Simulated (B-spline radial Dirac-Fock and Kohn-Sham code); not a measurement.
Level of theory: Dirac-Fock ΔSCF + Breit + QED; an atomic code on a B-spline grid. Free neutral atoms.

Problem. Order these X-ray lines by photon energy, lowest first.
A. U Lγ3
B. Fr Lγ6
C. Cm Lβ2
D. Rn Lβ15
E. Cm Lγ3
F. Bi Lγ5

Solution. D (14046.2 eV), F (14765.6 eV), B (17839.3 eV), C (18098.9 eV), A (20712.8 eV), E (23318.4 eV).

Values without a named source are computed, but for edge energies of neutral atoms, which are taken from tables.
